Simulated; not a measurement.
Results of a calculation; reference values are marked as such.
Species: I9+. Configuration: [Kr] 4d8 (the NIST ground configuration).

Level of theory: Dirac Kohn-Sham, relativistic LDA (MacDonald-Vosko exchange, VWN5 correlation), spin-unpolarised, spherical densities, finite nucleus; open shells fill j = l - 1/2 first; Fermi nuclear charge, rms radius 4.75 fm (a radial shooting solver on a logarithmic mesh with Libxc functionals).

Energy parts (hartree):
total: -7079.26734
kinetic: 7482.61415
electron-nucleus: -16962.67885
Hartree: 2561.13670
exchange-correlation: -160.33934

Orbitals (lengths in bohr, moments of r in powers of bohr):
orbital  occ.  eigenvalue (hartree)      <r^4>     <r^2>      <r>  <1/r>
1s1/2       2             -1209.598  2.680e-06  0.001012  0.02733  56.61
2s1/2       2             -191.7641  0.0004543   0.01623   0.1171  13.22
2p1/2       2             -180.5187  0.0002891   0.01198  0.09868  13.21
2p3/2       4             -169.6444  0.0003466   0.01326   0.1043  12.19
3s1/2       2             -43.02960    0.01950    0.1132   0.3146  4.719
3p1/2       2             -38.33842    0.01851    0.1077   0.3044  4.635
3p3/2       4             -36.28611    0.02129    0.1158   0.3159  4.382
3d3/2       4             -27.95367    0.01721   0.09706   0.2863  4.243
3d5/2       6             -27.51925    0.01798   0.09939   0.2899  4.178
4s1/2       2             -11.78221     0.5208    0.5990   0.7288  1.937
4p1/2       2             -10.10990     0.6229    0.6471   0.7548  1.838
4p3/2       4              -9.68363     0.7079    0.6905   0.7800  1.758
4d3/2       4              -6.93325      1.109    0.8377   0.8523  1.551
4d5/2       4              -6.86038      1.151    0.8539   0.8607  1.532

The highest occupied level is 4d5/2 at -186.68 eV. For comparison, the ionisation energy in NIST's Atomic Spectra Database is 197 eV (theoretical). In exact Kohn-Sham theory the highest level is minus the ionisation energy, but local and semilocal functionals leave it too shallow, through self-interaction and a potential that decays too fast; potentials with the right tail come closer. The density falls to 0.001 e/bohr^3 at r = 2.17 bohr. Summed over all electrons, <r^2> = 14.02 bohr^2, which gives a Langevin (diamagnetic) susceptibility term of -11.1 x 10^-6 cm^3/mol. The electron density at the nucleus is 2.46e+05 e/bohr^3.

Beside tabulated values, note that spin-unpolarised runs miss the spin-polarisation part of the exchange energy of open shells.

Timing: the calculation behind this took 0.11 s of wall time on one thread (processor not recorded).
